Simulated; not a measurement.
Fm I, configuration [Rn] 5f12 7s2 (the NIST ground configuration).

Calculated with a radial shooting solver on a logarithmic mesh with Libxc functionals: scalar-relativistic Kohn-Sham, LDA (Slater exchange, Perdew-Wang correlation), spin-polarised, spherical densities, point nucleus; open shells are filled with parallel spins first (spin-orbit coupling, left out, can overturn this in heavy ions).

Energy parts (hartree):
total: -34716.8858
kinetic: 42652.5358
electron-nucleus: -89601.4707
Hartree: 12766.4475
exchange-correlation: -534.3984

Orbitals (lengths in bohr, moments of r in powers of bohr; <r^-3> diverges for s and p1/2; r(max) is where P^2 peaks; r(90%) holds 90 % of the orbital's charge):
[
 {"orbital": "1s up", "occ.": "1", "eigenvalue (hartree)": "-5251.100", "r(max)": "0.006893", "<r^-3>": "-", "r(90%)": "0.0224", "<r^2>": "0.0002040"},
 {"orbital": "1s down", "occ.": "1", "eigenvalue (hartree)": "-5251.100", "r(max)": "0.006893", "<r^-3>": "-", "r(90%)": "0.0224", "<r^2>": "0.0002040"},
 {"orbital": "2s up", "occ.": "1", "eigenvalue (hartree)": "-1014.641", "r(max)": "0.04217", "<r^-3>": "-", "r(90%)": "0.0788", "<r^2>": "0.003016"},
 {"orbital": "2s down", "occ.": "1", "eigenvalue (hartree)": "-1014.640", "r(max)": "0.04217", "<r^-3>": "-", "r(90%)": "0.0788", "<r^2>": "0.003016"},
 {"orbital": "2p up", "occ.": "3", "eigenvalue (hartree)": "-813.5965", "r(max)": "0.03709", "<r^-3>": "68380", "r(90%)": "0.0789", "<r^2>": "0.002846"},
 {"orbital": "2p down", "occ.": "3", "eigenvalue (hartree)": "-813.5959", "r(max)": "0.03709", "<r^-3>": "68380", "r(90%)": "0.0789", "<r^2>": "0.002846"},
 {"orbital": "3s up", "occ.": "1", "eigenvalue (hartree)": "-262.7400", "r(max)": "0.1202", "<r^-3>": "-", "r(90%)": "0.191", "<r^2>": "0.01939"},
 {"orbital": "3s down", "occ.": "1", "eigenvalue (hartree)": "-262.7300", "r(max)": "0.1202", "<r^-3>": "-", "r(90%)": "0.191", "<r^2>": "0.01939"},
 {"orbital": "3p up", "occ.": "3", "eigenvalue (hartree)": "-208.0707", "r(max)": "0.1254", "<r^-3>": "17150", "r(90%)": "0.204", "<r^2>": "0.02163"},
 {"orbital": "3p down", "occ.": "3", "eigenvalue (hartree)": "-208.0600", "r(max)": "0.1254", "<r^-3>": "17150", "r(90%)": "0.204", "<r^2>": "0.02163"},
 {"orbital": "3d up", "occ.": "5", "eigenvalue (hartree)": "-167.0721", "r(max)": "0.1029", "<r^-3>": "1750", "r(90%)": "0.193", "<r^2>": "0.01815"},
 {"orbital": "3d down", "occ.": "5", "eigenvalue (hartree)": "-167.0634", "r(max)": "0.1029", "<r^-3>": "1750", "r(90%)": "0.193", "<r^2>": "0.01815"},
 {"orbital": "4s up", "occ.": "1", "eigenvalue (hartree)": "-70.00222", "r(max)": "0.2666", "<r^-3>": "-", "r(90%)": "0.399", "<r^2>": "0.08794"},
 {"orbital": "4s down", "occ.": "1", "eigenvalue (hartree)": "-69.99474", "r(max)": "0.2666", "<r^-3>": "-", "r(90%)": "0.399", "<r^2>": "0.08794"},
 {"orbital": "4p up", "occ.": "3", "eigenvalue (hartree)": "-52.23484", "r(max)": "0.2896", "<r^-3>": "4713", "r(90%)": "0.440", "<r^2>": "0.1056"},
 {"orbital": "4p down", "occ.": "3", "eigenvalue (hartree)": "-52.22791", "r(max)": "0.2896", "<r^-3>": "4713", "r(90%)": "0.440", "<r^2>": "0.1055"},
 {"orbital": "4d up", "occ.": "5", "eigenvalue (hartree)": "-36.62846", "r(max)": "0.2921", "<r^-3>": "445.3", "r(90%)": "0.465", "<r^2>": "0.1141"},
 {"orbital": "4d down", "occ.": "5", "eigenvalue (hartree)": "-36.62081", "r(max)": "0.2921", "<r^-3>": "445.3", "r(90%)": "0.465", "<r^2>": "0.1141"},
 {"orbital": "4f up", "occ.": "7", "eigenvalue (hartree)": "-20.83314", "r(max)": "0.2494", "<r^-3>": "102.7", "r(90%)": "0.468", "<r^2>": "0.1078"},
 {"orbital": "4f down", "occ.": "7", "eigenvalue (hartree)": "-20.82256", "r(max)": "0.2494", "<r^-3>": "102.7", "r(90%)": "0.467", "<r^2>": "0.1078"},
 {"orbital": "5s up", "occ.": "1", "eigenvalue (hartree)": "-16.09237", "r(max)": "0.5420", "<r^-3>": "-", "r(90%)": "0.797", "<r^2>": "0.3578"},
 {"orbital": "5s down", "occ.": "1", "eigenvalue (hartree)": "-16.06163", "r(max)": "0.5418", "<r^-3>": "-", "r(90%)": "0.797", "<r^2>": "0.3575"},
 {"orbital": "5p up", "occ.": "3", "eigenvalue (hartree)": "-10.38343", "r(max)": "0.6082", "<r^-3>": "1224", "r(90%)": "0.914", "<r^2>": "0.4645"},
 {"orbital": "5p down", "occ.": "3", "eigenvalue (hartree)": "-10.34573", "r(max)": "0.6079", "<r^-3>": "1227", "r(90%)": "0.913", "<r^2>": "0.4640"},
 {"orbital": "5d up", "occ.": "5", "eigenvalue (hartree)": "-5.03621", "r(max)": "0.6783", "<r^-3>": "96.93", "r(90%)": "1.08", "<r^2>": "0.6278"},
 {"orbital": "5d down", "occ.": "5", "eigenvalue (hartree)": "-4.99389", "r(max)": "0.6778", "<r^-3>": "97.12", "r(90%)": "1.08", "<r^2>": "0.6274"},
 {"orbital": "5f up", "occ.": "7", "eigenvalue (hartree)": "-0.20706", "r(max)": "0.8256", "<r^-3>": "11.38", "r(90%)": "1.81", "<r^2>": "1.573"},
 {"orbital": "5f down", "occ.": "5", "eigenvalue (hartree)": "-0.16810", "r(max)": "0.8258", "<r^-3>": "11.25", "r(90%)": "1.85", "<r^2>": "1.634"},
 {"orbital": "6s up", "occ.": "1", "eigenvalue (hartree)": "-2.23526", "r(max)": "1.136", "<r^-3>": "-", "r(90%)": "1.78", "<r^2>": "1.744"},
 {"orbital": "6s down", "occ.": "1", "eigenvalue (hartree)": "-2.19944", "r(max)": "1.138", "<r^-3>": "-", "r(90%)": "1.78", "<r^2>": "1.753"},
 {"orbital": "6p up", "occ.": "3", "eigenvalue (hartree)": "-0.93538", "r(max)": "1.394", "<r^-3>": "177.8", "r(90%)": "2.34", "<r^2>": "2.924"},
 {"orbital": "6p down", "occ.": "3", "eigenvalue (hartree)": "-0.91064", "r(max)": "1.398", "<r^-3>": "174.7", "r(90%)": "2.36", "<r^2>": "2.962"},
 {"orbital": "6d up", "occ.": "0", "eigenvalue (hartree)": "-0.02689", "r(max)": "2.390", "<r^-3>": "2.767", "r(90%)": "6.75", "<r^2>": "19.96"},
 {"orbital": "6d down", "occ.": "0", "eigenvalue (hartree)": "-0.02238", "r(max)": "2.470", "<r^-3>": "2.471", "r(90%)": "7.11", "<r^2>": "22.10"},
 {"orbital": "7s up", "occ.": "1", "eigenvalue (hartree)": "-0.15795", "r(max)": "3.141", "<r^-3>": "-", "r(90%)": "5.62", "<r^2>": "16.29"},
 {"orbital": "7s down", "occ.": "1", "eigenvalue (hartree)": "-0.15490", "r(max)": "3.169", "<r^-3>": "-", "r(90%)": "5.68", "<r^2>": "16.58"},
 {"orbital": "7p up", "occ.": "0", "eigenvalue (hartree)": "-0.03286", "r(max)": "4.971", "<r^-3>": "7.558", "r(90%)": "9.38", "<r^2>": "44.05"},
 {"orbital": "7p down", "occ.": "0", "eigenvalue (hartree)": "-0.03217", "r(max)": "5.017", "<r^-3>": "7.421", "r(90%)": "9.46", "<r^2>": "44.79"}
]

The highest occupied level is 7s down at -4.215 eV. For comparison, the ionisation energy in NIST's Atomic Spectra Database is 6.5 eV (semi-empirical). In exact Kohn-Sham theory the highest level is minus the ionisation energy, but local and semilocal functionals leave it too shallow, through self-interaction and a potential that decays too fast; potentials with the right tail come closer. The density falls to 0.001 e/bohr^3 at r = 4.99 bohr.

The run behind this took 0.41 s of wall time on one thread (processor not recorded).
